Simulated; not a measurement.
System: praseodymium atom, Pr, net charge 0, quartet state.

Parts of the frozen-core correlation energy in def2-SVP (unnamed code hartree). Frozen orbitals: 13; correlated occupied orbitals by spin: 4 and 1; virtual: 61 and 64.

The UHF reference is spin-contaminated (<S^2> is 4.026 in this basis, above the pure quartet value). The T1 diagnostic of CCSD is 0.058, which is high, so the coupled-cluster rows are less sure than usual.

```json
[
 {"term": "reference (HF)", "value": "-515.31643"},
 {"term": "MP2 opposite-spin", "value": "-0.01775"},
 {"term": "MP2 same-spin", "value": "-0.01021"},
 {"term": "CCSD correlation", "value": "-0.04717"},
 {"term": "(T)", "value": "-0.00236"},
 {"term": "CCSDT minus CCSD(T)", "value": "-0.00239"},
 {"term": "T1 diagnostic", "value": "0.058"},
 {"term": "largest doubles amplitude", "value": "0.233"},
 {"term": "<S^2> of the reference", "value": "4.026"}
]
```
